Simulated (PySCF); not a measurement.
NICS in isomers of C6H9FOSi.

NICS = −σ at a ghost point: NICS(0) at the centroid of the ring atoms, NICS(1) 1 Å to either side along the normal of their mean plane, zz for the tensor component along that normal. Level: GIAO PBE0/pcSseg-1 (PySCF, non-relativistic, gas phase) on the GFN2-xTB geometries, one conformer each. Atom numbers follow the mapped SMILES.

Task: Order these rings by mean NICS(1)zz, lowest (most negative) first (ppm).
A. ring Si4–C5–C6–C7–C8 in `[CH3:1][CH2:2][O:3][Si@H:4]1[CH:5]=[CH:6][CH:7]=[C:8]1[F:9]`
B. ring C3–C4–O5–C6–C7–Si9 in `[CH:1]#[C:2][C@@H:3]1[CH2:4][O:5][CH2:6][C@@H:7]([F:8])[SiH2:9]1`
C. ring C3–C4–C6 in `[CH2:1]=[CH:2][C@@H:3]1[C:4](=[CH2:5])[C@@H:6]1[O:7][SiH2:8][F:9]`
D. ring C4–O5–C6–C7–C8 in `[CH3:1][SiH:2]([CH3:3])[c:4]1[o:5][cH:6][cH:7][c:8]1[F:9]`
E. ring C4–C5–C6–O7–Si8 in `[CH3:1][C:2]#[C:3][C@@H:4]1[CH2:5][CH2:6][O:7][Si@H:8]1[F:9]`
F. ring C3–C4–Si5–C7–C8–O9 in `[CH3:1][CH2:2][C:3]1=[CH:4][Si@H:5]([F:6])[CH:7]=[CH:8][O:9]1`
G. ring C3–C4–C5–C6–O9 in `[CH3:1][SiH2:2][c:3]1[cH:4][cH:5][c:6]([CH2:7][F:8])[o:9]1`

Result: G (-27.1), D (-24.8), C (-16.7), E (-4.3), F (-3.0), B (3.0), A (8.8).

```csv
SMILES,ring,NICS(0),NICS(1),NICS(1)zz,HOMA,rms pucker (Å),ring atoms with four or more neighbours
C[SiH2]c1ccc(CF)o1,5-membered ring with O; formal bonds all aromatic,-11.5,-10.7,-27.1,0.48,0.00,0
C[SiH](C)c1occc1F,5-membered ring with O; formal bonds all aromatic,-13.3,-10.1,-24.8,0.49,0.00,0
C=C[C@@H]1C(=C)[C@@H]1O[SiH2]F,3-membered carbocycle; formal bonds all single,-25.1,-7.1,-16.7,–,0.00,2
CC#C[C@@H]1CCO[Si@H]1F,5-membered ring with O and Si; formal bonds all single,-6.0,-3.4,-4.3,–,0.16,4
CCC1=C[Si@H](F)C=CO1,"6-membered ring with O and Si; formal bonds 2 double, 4 single",-1.3,-3.1,-3.0,–,0.03,1
C#C[C@@H]1COC[C@@H](F)[SiH2]1,6-membered ring with O and Si; formal bonds all single,-1.7,-1.7,3.0,–,0.23,5
CCO[Si@H]1C=CC=C1F,"5-membered ring with Si; formal bonds 2 double, 3 single",2.6,0.5,8.8,–,0.02,1
```

NICS(0) gives another order. The isotropic NICS(1) gives the same order. HOMA uses Krygowski's 1993 parameters; it is left out where a ring has a four-coordinate atom, a triple bond, no multiple bond or a kind of bond without parameters. NICS(1) and NICS(1)zz are means over the two faces.

Cost: 7 timed runs behind this (PBE0/pcSseg-1 NMR shielding; inputs of 18 atoms) took 29 s to 2.2 min of wall time each (median 81 s), on one thread of various Arm Neoverse and Intel Xeon processors (where recorded). Some machines were shared, so the times are rough.
